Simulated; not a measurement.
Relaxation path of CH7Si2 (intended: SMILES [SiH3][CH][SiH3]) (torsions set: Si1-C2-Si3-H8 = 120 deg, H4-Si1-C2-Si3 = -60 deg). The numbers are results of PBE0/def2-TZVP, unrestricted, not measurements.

SMILES: [SiH3][CH][SiH3]
```xyz
10

Si     1.0803     0.4403     1.2183
C     -0.4989    -0.1304     0.4164
Si    -0.8815    -0.3749    -1.3876
H      2.1622    -0.4901     0.8808
H      1.4428     1.7764     0.7234
H      0.9198     0.5062     2.6712
H     -1.3066    -0.3774     1.0975
H     -1.2519    -1.7766    -1.6247
H      0.3090    -0.0777    -2.1993
H     -1.9751     0.5043    -1.7959
```
Charge 0, spin multiplicity 2.

Energy above the end point at the optimiser's evaluations (trial steps that it rejected included):

```json
[
 {"evaluation": "1", "kcal/mol": "0.92"},
 {"evaluation": "2", "kcal/mol": "0.13"},
 {"evaluation": "3", "kcal/mol": "0.22"},
 {"evaluation": "4", "kcal/mol": "0.04"},
 {"evaluation": "5", "kcal/mol": "0.01"},
 {"evaluation": "6", "kcal/mol": "0.74"},
 {"evaluation": "7", "kcal/mol": "0.00"},
 {"evaluation": "8", "kcal/mol": "0.00"}
]
```

Distances along the way (Å):

```tsv
evaluation	Si3–H10	Si1–H4	Si1–H6
1	1.46	1.47	1.46
2	1.48	1.48	1.48
3	1.49	1.49	1.48
5	1.49	1.49	1.49
6	1.49	1.49	1.49
8	1.49	1.49	1.49
```

Outcome: the intended bonds are there; first-order saddle, 56i cm⁻¹ (Cs). Following the imaginary mode down leads 0.24 kcal/mol lower, to a minimum (same bonds; C2v). <S²> = 0.75.
